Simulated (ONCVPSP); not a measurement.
# PBE ONCV dataset for Ge, scalar-relativistic all-electron reference.

```json
{
  "Element": "germanium",
  "Generator": "ONCVPSP 4.0.1",
  "Type": "optimised norm-conserving Vanderbilt (ONCV)",
  "Functional": "PBE",
  "Relativity": "scalar-relativistic",
  "Frozen core": "[Ar] 3d10",
  "Valence charge": "4",
  "Reference configuration": "4s2 (charge +2)",
  "Partial waves": "4s: rc 1.60 bohr, ncon 4, nbas 8, qcut 5.3 1/bohr, 2 projectors, debl 0.3 Ha; p scattering state at 0.17 Ha: rc 1.45 bohr, ncon 4, nbas 6, qcut 6.4 1/bohr, 2 projectors, debl 2.4 Ha",
  "Local potential": "polynomial inside 0.90 bohr (lpopt 5, dvloc0 1 Ha)",
  "Core correction": "Teter function, fcfact 4.25, rcfact 1.2"
}
```

All-electron outer shells of the reference configuration (PBE, scalar-relativistic, ld1.x):

| shell | level (eV) | outermost node (bohr) | outermost maximum (bohr) |
| --- | --- | --- | --- |
| 3d | -49.19 | – | 0.50 |
| 4s | -29.25 | 0.77 | 1.66 |

(1) Does this generation succeed?

## Answers

(1) No. ONCVPSP 4.0.1 stopped with "test_data: must have ncon+3 <= nbas <= ncon+5, l= 1": the input breaks a rule of the program on the basis size: nbas must lie between ncon + 3 and ncon + 5.

Cost: the ONCVPSP run behind this lasted 0.01 s of wall time on one thread (processor not recorded).
